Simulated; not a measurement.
Results at the PBE0-D4/def2-TZVP geometry: LUMO energy (PBE/def2-TZVPP) -3.44 eV; HOMO–LUMO gap (PBE/def2-TZVPP) 3.32 eV; ideal-gas entropy at 298 K and 1 bar (rigid rotor, harmonic PBE0-D4/def2-TZVP) 358 J/(mol·K).

Each molecule was computed in one conformer, which needn't be the lowest.

(1) Which molecule gave them?
A. `OC1=C(F)[SiH]1F`
B. `B[SiH2]C(O)F`
C. `OC1NCS1`
D. `OC(F)Cl`

Results:

(1) B. The others give `OC1=C(F)[SiH]1F`: -0.90, 5.45, 330; `OC(F)Cl`: -0.65, 6.86, 286; `OC1NCS1`: -1.13, 4.15, 307.

Wall-clock times of runs on species here: PBE0-D4/def2-TZVP vibrational analysis (4 runs), 47 s to 2 min each. They ran on 2 to 4 threads of Arm Neoverse V1 or Arm Neoverse V2. Shared hosts; development build.
